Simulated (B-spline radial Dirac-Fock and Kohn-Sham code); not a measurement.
## Satellites and hypersatellites of the K lines of No

System: atomic nobelium, configuration [Rn] 5f13 7s2 7p1 (an excited configuration).

Model: multi-electron Dirac-Fock with separately optimised hole states, Breit and Lamb-shift corrections added in first order. Program: an atomic code on a B-spline grid. Each two-hole energy is an average over J within one jj subconfiguration, not an observable level; in light atoms, where LS coupling holds, the j-resolved values are not observed lines, and for a K spectator the Kα1 hypersatellite is nearly forbidden. Electron correlation is not included.

Lines without a spectator: Kα2 (K-L2) 120943.5 eV, Kα1 (K-L3) 127349.2 eV, Kβ3 (K-M2) 141960.5 eV, Kβ1 (K-M3) 143487.3 eV. Shifts in eV with one spectator hole (a dash: not computed, or left out as unreliable):

| spectator hole | Kα2 | Kα1 | Kβ3 | Kβ1 |
| --- | --- | --- | --- | --- |
| K (1s) | +1705.3 | +1982.8 | +2256.8 | +2324.3 |
| L2 (2p1/2) | +257.9 | +395.0 | – | +640.3 |
| L3 (2p3/2) | +117.5 | +157.1 | +344.9 | – |
| M2 (3p1/2) | – | +70.9 | +111.7 | +135.2 |
| M3 (3p3/2) | +21.28 | – | +67.7 | +73.7 |
| M4 (3d3/2) | +5.28 | +4.39 | – | – |
| M5 (3d5/2) | -1.25 | +5.64 | – | – |
